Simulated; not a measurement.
**Ligand exchange: BH2(CH3) + CH8OSi2 → BH(CH3)(SiH3) + CH6OSi**

Species: BH2(CH3), singlet; CH8OSi2 `CO[SiH2][SiH3]`, singlet; BH(CH3)(SiH3), singlet; CH6OSi `CO[SiH3]`, singlet. The partners trade H for SiH3: B–H and Si–SiH3 bonds give way to B–SiH3 and Si–H.

Shapes, held fixed at every level: PBE0-D4/def2-TZVP. Flexible molecules stand in one conformer, not always the lowest. Programs: an electronic-structure code. The zero-point and thermal change to 298 K, harmonic and unscaled (PBE0-D4/def2-TZVP), is -1.5 kJ/mol.

Q: Estimate ΔH(298 K) of this reaction.

A: The highest level, CCSD(T)/CBS estimate, gives ΔH(298 K) = +12.8 kJ/mol; the levels span +6.8 to +15.2. The column of differences is taken from that level and isn't an error. No measured value is set beside it here. The CBS estimate extrapolates MP2 from def2-TZVPP and def2-QZVPP and adds CCSD(T) − MP2 in the triple-zeta set, cores frozen. Core time is wall time times threads, on shared x86 and Arm servers, and rough.

```json
{"level": "SPW92/def2-TZVPP", "kind": "LDA", "ΔH(298 K) (kJ/mol)": "+11.5", "less CCSD(T)/CBS estimate": "-1.3", "core time (sum over the molecules)": "13 s"}
{"level": "BHLYP-D4/def2-TZVPP", "kind": "global hybrid", "ΔH(298 K) (kJ/mol)": "+14.7", "less CCSD(T)/CBS estimate": "+1.9", "core time (sum over the molecules)": "29 s"}
{"level": "PBE0-D4/def2-TZVPP", "kind": "global hybrid", "ΔH(298 K) (kJ/mol)": "+15.2", "less CCSD(T)/CBS estimate": "+2.4", "core time (sum over the molecules)": "28 s"}
{"level": "wB97X-V/def2-TZVPP", "kind": "range-separated hybrid", "ΔH(298 K) (kJ/mol)": "+13.6", "less CCSD(T)/CBS estimate": "+0.8", "core time (sum over the molecules)": "77 s"}
{"level": "CCSD(T)/def2-SVP", "kind": "coupled cluster or CI", "ΔH(298 K) (kJ/mol)": "+6.8", "less CCSD(T)/CBS estimate": "-6.0", "core time (sum over the molecules)": "25 s"}
{"level": "CCSD/def2-TZVPP", "kind": "coupled cluster or CI", "ΔH(298 K) (kJ/mol)": "+11.7", "less CCSD(T)/CBS estimate": "-1.1", "core time (sum over the molecules)": "–"}
{"level": "CCSD(T)/CBS estimate", "kind": "coupled cluster or CI", "ΔH(298 K) (kJ/mol)": "+12.8", "less CCSD(T)/CBS estimate": "0.0", "core time (sum over the molecules)": "12 min"}
```

Cost: 28 of the runs behind this (inputs of 7 to 12 atoms) took 0.71 s to 2.9 min of wall time each (median 3.7 s), on 2 to 4 threads (processor not recorded). For example: CCSD(T)/def2-SVP single point (4 runs), 0.81 to 4.1 s each; BHLYP-D4/def2-TZVPP single point (4 runs), 1.4 to 4 s each; PBE0-D4/def2-TZVPP single point (4 runs), 1.3 to 3.6 s each; wB97X-V/def2-TZVPP single point (4 runs), 3.7 to 9 s each; CCSD(T)/def2-TZVPP single point (4 runs), 7 to 87 s each; PBE0-D4/def2-TZVP vibrational analysis (4 runs), 38 s to 2.9 min each. Each time covers all that its run computed. The program was a development build.
